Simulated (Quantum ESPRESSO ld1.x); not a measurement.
All-electron atom: Es3+ in [Rn] 5f10. Calculated with ld1.x of Quantum ESPRESSO 7.5: scalar-relativistic Kohn-Sham, LDA (Slater exchange, Perdew-Zunger correlation), spin-polarised, spherical densities, point nucleus; open shells are filled with parallel spins first.

Normalised radial functions P(r) = r R(r), r in bohr:

r	6s up
0.002192	0.1296
0.002923	0.1421
0.00393	0.1492
0.005242	0.1460
0.007047	0.1261
0.009399	0.0846
0.01264	0.0155
0.01685	-0.0731
0.02266	-0.1659
0.03022	-0.2184
0.04064	-0.1798
0.0542	-0.0240
0.07287	0.1992
0.09719	0.3074
0.1307	0.1263
0.1743	-0.2544
0.2343	-0.4131
0.3125	-0.0219
0.4202	0.5374
0.5604	0.4554
0.7534	-0.3417
1.005	-1.0039
1.351	-0.9957
1.802	-0.5695
2.423	-0.1908
3.231	-0.0368
4.344	-0.0032

6s up: eigenvalue -88.408 eV, 5 radial nodes at r = 0.0133, 0.0560, 0.144, 0.316, 0.674 bohr, <r> = 1.26 bohr, 90 % of the charge inside 1.78 bohr.

Timing: the calculation behind this needed 1.1 s (wall time) on one thread (processor not recorded).
